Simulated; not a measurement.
Redistribution: C3H5F + CHBr3 → C3H6 + CBr3F

Species: C3H5F `FC1CC1`, singlet; CHBr3 `BrC(Br)Br`, singlet; C3H6 (cyclopropane) `C1CC1`, singlet; CBr3F (tribromofluoromethane) `FC(Br)(Br)Br`, singlet. The partners trade F for H; both sit on C, so the bond types are kept.

Shapes, held fixed at every level: PBE0-D4/def2-TZVP. Programs: an electronic-structure code. The zero-point and thermal change to 298 K, harmonic and unscaled (PBE0-D4/def2-TZVP), is -1.7 kJ/mol.

Problem. Estimate ΔH(298 K) of this reaction.

Solution. The highest level, CCSD(T)/def2-TZVPP, gives ΔH(298 K) = +10.1 kJ/mol; the levels span +0.1 to +13.6. The column of differences is taken from that level and isn't an error. No measured value is set beside it here. Relativity is left out for Br unless named. Correlated rows may include outer-core shells of Br, which these sets cover unevenly.

| level | kind | ΔH(298 K) (kJ/mol) | less CCSD(T)/def2-TZVPP |
| --- | --- | --- | --- |
| r2SCAN-D4/def2-TZVPP | meta-GGA | +0.1 | -10.0 |
| BHLYP-D4/def2-TZVPP | global hybrid | +13.6 | +3.5 |
| wB97M-V/def2-TZVPP | range-separated hybrid | +5.9 | -4.2 |
| wB97X-V/def2-TZVPP | range-separated hybrid | +7.7 | -2.4 |
| B2PLYP/def2-TZVPP | double hybrid | +9.0 | -1.1 |
| MP2/def2-SVP | perturbation theory | +4.1 | -6.0 |
| CCSD(T)/def2-TZVPP | coupled cluster or CI | +10.1 | 0.0 |

Time and hardware: 32 timed runs behind this (inputs of 5 to 9 atoms) took 1.5 s to 3.2 min of wall time each (median 7.8 s), on 2 to 4 threads of Arm Neoverse V1 or Arm Neoverse V2 (where recorded). Among them: BHLYP-D4/def2-TZVPP single point (4 runs), 2 to 4 s each; PBE0-D4/def2-TZVP vibrational analysis (4 runs), 61 s to 2 min each. Each time covers all that its run computed. Some hosts were shared, and the program was a development build.
